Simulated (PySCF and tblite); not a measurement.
The numbers below are computed, except where a source is named.
¹⁹F shifts (ppm against CFCl3, high frequency positive) of molecules with one F atom, averaged over conformers at 298.15 K: GIAO PBE0/pcSseg-1 (IEF-PCM, chloroform) on PBE0-D3(BJ)/def2-SVP geometries, unscaled (PySCF, tblite).

Q: Order them from the most to the least shielded.
A. FCOc1ccccc1 (F bonded to C that bears F, O, H, H)
B. C=C/C=C(\F)CC (F bonded to C that bears C, C, F)
C. C=C1CCCC[C@H]1F (F bonded to C that bears C, C, F, H)
D. CCCF (F bonded to C that bears C, F, H, H)
E. C[C@@H]1OC(=O)O[C@]1(C)F (F bonded to C that bears C, C, F, O)

A: D (-247 ppm), C (-206 ppm), A (-170 ppm), E (-133 ppm), B (-100 ppm).

Absolute values at such a level can be off by tens of ppm, and so can differences between unlike surroundings.

For scale, the study of CCCF took 38 s on 1 thread of Arm Neoverse V1, on a host shared with other jobs (rough), launched as `OMP_NUM_THREADS=1 python ens_run.py task.json out`.
